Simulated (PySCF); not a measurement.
## Ions at one geometry of [Lr(HCN)]3+

PySCF 2.14.0, RKS PBE0, Lr Stuttgart RSC 1997 with ECP60, N def2-SVP, C def2-SVP, H def2-SVP; non-relativistic Hamiltonian with scalar-relativistic core potentials where named; density fitting; no spin-orbit coupling; singlets restricted, open shells unrestricted. The geometry is relaxed for charge +3, singlet, vacuum:

```xyz
4

Lr    0.0000    0.0000   -0.0608
N     0.0000    0.0000    2.0921
C     0.0000    0.0000    3.2572
H     0.0000    0.0000    4.3753
```

Energies count from the relaxed state; an electron taken off or put on is at rest in vacuum. Charges and spins are Mulliken's.

| state | energy (eV) | spin squared | charge on Lr1 (e) | spin on Lr1 (e) | dipole about the centre of mass (D) |
| --- | --- | --- | --- | --- | --- |
| charge +3, singlet, vacuum | 0.00 | 0.00 | 2.51 | 0.00 | 7.40 |
| charge +2, doublet, vacuum | -18.63 | 0.75 | 1.64 | 1.00 | 6.97 |

Task: What does the state charge +4, doublet, vacuum give?

Result: energy (eV) 30.41, spin squared 0.75, charge on Lr1 (e) 2.78, spin on Lr1 (e) -0.02, dipole about the centre of mass (D) 16.86.

With an electron taken off (doublet) the charges change, summed by element, by Lr +0.27 e, N +0.35 e, C +0.28 e, H +0.09 e. The vertical ionisation energy is 30.41 eV, against −ε(HOMO) = 27.53 eV of the relaxed state. The level lies 2.9 eV too high, as is usual for semilocal functionals and global hybrids, which keep a self-interaction error.

With an electron put on (doublet) the charges change, summed by element, by Lr -0.87 e, N +0.05 e, C -0.13 e, H -0.04 e. The vertical electron affinity is 18.63 eV, against −ε(LUMO) = 20.74 eV of the relaxed state.

Open shells may have lower solutions than those found.

No other spin state of this charge was computed.

Timing: 4 timed runs behind this (inputs of 4 atoms) needed 4.7 to 78 s of wall time each, on 2 threads of Intel Xeon Platinum 8259CL (Skylake/Cascade Lake). The hosts were shared with other jobs.
